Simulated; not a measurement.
Species: Pa3+. Configuration: [Rn] 5f1 7f1 (not the ground configuration).

Calculated with a radial shooting solver on a logarithmic mesh with Libxc functionals: Dirac Kohn-Sham, PBE, spin-unpolarised, spherical densities, point nucleus; open shells are shared between the two j in proportion to 2j + 1.

Energy parts (Ry):
| part | energy |
|---|---|
| total | -54599.7307 |
| kinetic | 66616.2756 |
| electron-nucleus | -140469.9364 |
| Hartree | 20189.9790 |
| exchange-correlation | -936.0489 |

Orbitals (lengths in bohr, moments of r in powers of bohr; r(max) is where P^2 peaks):
orbital      occ.  eigenvalue (Ry)      <r^2>    r(max)
1s1/2           2        -8292.667  0.0002695  0.008271
2s1/2           2        -1544.230   0.003980   0.04933
2p1/2           2        -1488.202   0.002751   0.03532
2p3/2           4        -1221.582   0.003918   0.04413
3s1/2           2        -390.1411    0.02575    0.1392
3p1/2           2        -364.7750    0.02317    0.1290
3p3/2           4        -303.5205    0.02932    0.1465
3d3/2           4        -263.3608    0.02203    0.1128
3d5/2           6        -250.8695    0.02367    0.1174
4s1/2           2        -100.5042     0.1198    0.3101
4p1/2           2        -89.13174     0.1198    0.3062
4p3/2           4        -73.25240     0.1476    0.3403
4d3/2           4        -55.14156     0.1476    0.3284
4d5/2           6        -52.21422     0.1566    0.3382
4f5/2           6        -28.44024     0.1518    0.2887
4f7/2           8        -27.68554     0.1563    0.2931
5s1/2           2        -24.03800     0.5203    0.6471
5p1/2           2        -19.67097     0.5677    0.6670
5p3/2           4        -15.96870     0.6997    0.7386
5d3/2           4         -9.58630     0.8949    0.8015
5d5/2           6         -9.03715     0.9518    0.8251
6s1/2           2         -5.65268      2.444     1.374
6p1/2           2         -4.35613      2.985     1.495
6p3/2           4         -3.68643      3.720     1.669
5f5/2    0.428571         -2.50551      2.270     1.077
5f7/2    0.571429         -2.44322      2.360     1.096
7f5/2    0.428571         -0.56436      72.67     8.445
7f7/2    0.571429         -0.56133      73.22     8.493

The highest occupied level is 7f7/2 at -7.637 eV. Summed over all electrons, <r^2> = 120.5 bohr^2, which gives a Langevin (diamagnetic) susceptibility term of -95.5 x 10^-6 cm^3/mol. The density falls to 0.001 e/bohr^3 at r = 3.67 bohr.

Timing: the calculation behind this needed 0.22 s on one thread (processor not recorded).
